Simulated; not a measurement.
Someone proposes this structure and relaxes it. Si(Ph)(OMe)3, start shape: tetrahedral.

```xyz
27

C     -1.0493    -2.4210    -1.1232
O     -1.0095    -1.1791    -1.7631
Si    -0.2428     0.1489    -1.2209
O     -1.0150     1.4863    -1.7669
C     -0.4964     2.7924    -1.7538
O      1.2908     0.1489    -1.7631
C      2.1097    -0.9748    -1.9033
C     -0.2428     0.1489     0.6667
C     -0.6383    -0.9296     1.4531
C     -0.6107    -0.8538     2.8349
C     -0.1850     0.3057     3.4604
C      0.2134     1.3889     2.6952
C      0.1828     1.3067     1.3151
H     -1.5789    -2.3483    -0.1701
H     -1.5757    -3.1145    -1.7786
H     -0.0419    -2.7979    -0.9281
H     -0.2518     3.1032    -0.7355
H     -1.2573     3.4562    -2.1656
H      0.4109     2.8557    -2.3586
H      1.6371    -1.7327    -2.5335
H      3.0427    -0.6491    -2.3640
H      2.3222    -1.4221    -0.9290
H     -0.9702    -1.8348     0.9680
H     -0.9222    -1.7018     3.4283
H     -0.1628     0.3662     4.5393
H      0.5475     2.2977     3.1759
H      0.4934     2.1540     0.7204
```
Charge 0, spin multiplicity 1.

**Question.** Does this structure survive relaxation with B3LYP (VWN5)/def2-SVP, restricted, and what comes out?

**Answer.** After 70 energy evaluations the energy has fallen by 0.89 eV and the intended bonds are there, in a shape that is tetrahedral. The end point (C1): very flat minimum (lowest mode 10 cm⁻¹; its symmetry is not resolved).

Final distances Si3–O2 1.656 Å, Si3–O4 1.656 Å, Si3–O6 1.663 Å, Si3–C8 1.867 Å; angles at Si3 102, 106, 111, 112, 113, 113°.

Another start of this set ends 0.047 eV lower at this level (tetrahedral; that end against this one: another conformation, C–O–Si–C torsions 59/76/164° against 50/55/178°; C1). On the way the run lingered on a plateau 0.100 eV above its end. Bonds are judged by distance (1.2 times the sum of covalent radii, 1.32 for bridging hydrogen, 1.5 where pieces are held stiffly; atoms across a flat four-ring of two O, N, S or halogen bridges, and doubly bridged s-block atoms, are not joined).
